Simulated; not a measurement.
One change: `CNC(C)C` becomes `CC(C)NB(F)Cl`.

PBE0-D4/def2-TZVP geometries, multiplicity 1. Each molecule was computed in one conformer, which needn't be the lowest.

```tsv
property	`CNC(C)C`
HOMO–LUMO gap (PBE0/def2-TZVPP) / eV	7.45
LUMO energy (ωB97M-V/def2-TZVPP) / eV	2.62
size of the dipole moment (B3LYP/def2-TZVPP) / D	0.83
LUMO energy (PBE0/def2-TZVPP) / eV	1.18
HOMO energy (PBE0/def2-TZVPP) / eV	-6.26
LUMO energy (PBE/def2-TZVPP) / eV	0.38
```

Problem. What does the change do to each property? (Best estimate.)

Solution. The calculation gave: 
```tsv
property	`CC(C)NB(F)Cl`	shift
HOMO–LUMO gap (PBE0/def2-TZVPP) / eV	8.53	1.08
LUMO energy (ωB97M-V/def2-TZVPP) / eV	2.03	-0.59
size of the dipole moment (B3LYP/def2-TZVPP) / D	3.02	2.19
LUMO energy (PBE0/def2-TZVPP) / eV	0.70	-0.48
HOMO energy (PBE0/def2-TZVPP) / eV	-7.83	-1.57
LUMO energy (PBE/def2-TZVPP) / eV	-0.08	-0.46
```

With PBE0 the HOMO falls by 1.57 eV and the LUMO falls by 0.48 eV, so the gap widens by about 1.09 eV. PBE moves the HOMO by -1.62 eV and ωB97M-V by -1.49 eV. Dipoles are sizes alone; their direction can turn.

B3LYP here is the variant with VWN-RPA as its local correlation; programs differ in this.

Positive LUMOs are unbound, so they and the gaps depend on the basis.

Wall times of runs on species here (15 to 16 atoms): PBE0-D4/def2-TZVPP single point (2 runs), 2.3 to 3.4 s each on 2 to 4 threads, plus one NVIDIA H100 GPU for one of the runs; PBE0-D4/def2-TZVP vibrational analysis, 3.5 min on 4 threads. The processor was AMD EPYC 7R13 (where recorded). Some hosts and some GPUs were shared, so the times are rough. The program was a development build.
